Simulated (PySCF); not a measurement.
# Computed structure and properties of [ReO3F]−

System: [ReO3F]− (doublet); start: displaced along the imaginary mode (C1). Method: PySCF 2.14.0, UKS TPSS, Re def2-SVP with ECP60, O def2-SVP, F def2-SVP; non-relativistic Hamiltonian with scalar-relativistic core potentials where named; density fitting; no spin-orbit coupling.

Input of the relaxation:

```python
mol = gto.M(atom='''
Re     0.01455    -0.02348     0.04024
O      1.14841     0.84735     1.11292
O     -1.08964    -0.88042     1.11949
O      1.06905    -0.77789    -1.21014
F     -1.09270     0.91383    -1.25662''',
    basis={'Re': 'def2-SVP', 'O': 'def2-SVP', 'F': 'def2-SVP'},
    ecp={'Re': 'def2-SVP'},
    charge=-1, spin=1)
mf = dft.UKS(mol, xc='TPSS')
mf.grids.atom_grid = (50, 194)
mf = mf.density_fit()  # fitting sets: Re def2-universal-JKFIT, O def2-universal-JKFIT, F def2-universal-JKFIT
mf.conv_tol = 1e-08; mf.max_cycle = 55
mf.kernel(dm0)  # dm0: converged density of the start geometry
# quasi-Newton relaxation in Cartesian coordinates to a largest gradient under 0.00045 Eh/bohr, steps kept in the point group
```

Run from Python with OMP_NUM_THREADS=2; the lines above give its settings. Where DIIS fails, smearing, a level shift and second-order steps follow.
It took 20 s on 2 threads of AMD EPYC 9R45 96-Core Processor (Zen 5) (shared host), from the converged density of the start.

Course of the relaxation:

| step | energy above end (eV) | largest force component within the symmetry (eV/Å) |
| --- | --- | --- |
| 0 | 0.2142 | 1.930 |
| 1 | 0.0711 | 0.394 |
| 2 | 0.0142 | 0.232 |
| 3 | 0.0030 | 0.134 |
| 4 | 0.0006 | 0.094 |
| 5 | 0.0000 | 0.025 |
| 6 | 0.0000 | 0.008 |

Relaxed geometry (Cs):

```xyz
5

Re    0.0927    0.0659    0.0446
O     1.2207    0.7689    1.1799
O    -1.1155   -0.7832    0.9978
O     1.0554   -0.7425   -1.1838
F    -1.2036    0.7704   -1.2326
```

| contact | Å |
| --- | --- |
| Re1–O2 (O) | 1.748 |
| Re1–O3 (O) | 1.758 |
| Re1–O4 (O) | 1.758 |
| Re1–F5 (F) | 1.951 |

On the finer grid (75, 302):

- HOMO: 0.82 eV
- LUMO: 1.99 eV
- Dipole about the centre of mass: 0.75 D
- Spin squared: 0.752
- Set of Mulliken populations of Re1 outside the core potential: s 2.60, p 6.50, d 4.92, f 0.18
- D3(BJ) dispersion energy (not in the energies): -0.126 eV

```json
{"atom": "Re1", "Mulliken (e)": "0.80", "Löwdin (e)": "0.01", "spin (e)": "0.77"}
{"atom": "O2", "Mulliken (e)": "-0.47", "Löwdin (e)": "-0.26", "spin (e)": "0.03"}
{"atom": "O3", "Mulliken (e)": "-0.47", "Löwdin (e)": "-0.26", "spin (e)": "0.08"}
{"atom": "O4", "Mulliken (e)": "-0.47", "Löwdin (e)": "-0.26", "spin (e)": "0.08"}
{"atom": "F5", "Mulliken (e)": "-0.39", "Löwdin (e)": "-0.24", "spin (e)": "0.04"}
```

The highest filled level lies above zero, as often for anions with such functionals and bases; it isn't the detachment energy.

No frequency check is given here.

Rigid scan of O along the line from its metal, all other atoms held (where the atom bridges, its other bond changes as well):

(distance to O2 (Å), energy (eV)): (1.45, 3.642), (1.55, 1.332), (1.65, 0.276), (1.75, 0.000), (1.85, 0.195), (1.95, 0.661), (2.05, 1.273), (2.20, 2.292)

Taking off one F (charge -1, singlet; the rest: doublet) in vacuum, both parts rigid, costs 6.29 eV; the small basis without counterpoise inflates it.

Rigid scan of F along the line from its metal, all other atoms held (where the atom bridges, its other bond changes as well):

| distance to F5 (Å) | energy (eV) |
| --- | --- |
| 1.65 | 1.629 |
| 1.75 | 0.596 |
| 1.85 | 0.124 |
| 1.95 | 0.000 |
| 2.05 | 0.086 |
| 2.15 | 0.291 |
| 2.35 | 0.852 |
| 2.65 | 1.701 |
| 3.05 | 2.511 |
| 3.55 | 3.029 |

One start shape was tried, so this needn't be the lowest isomer.

Open shells may have lower solutions than the one found.
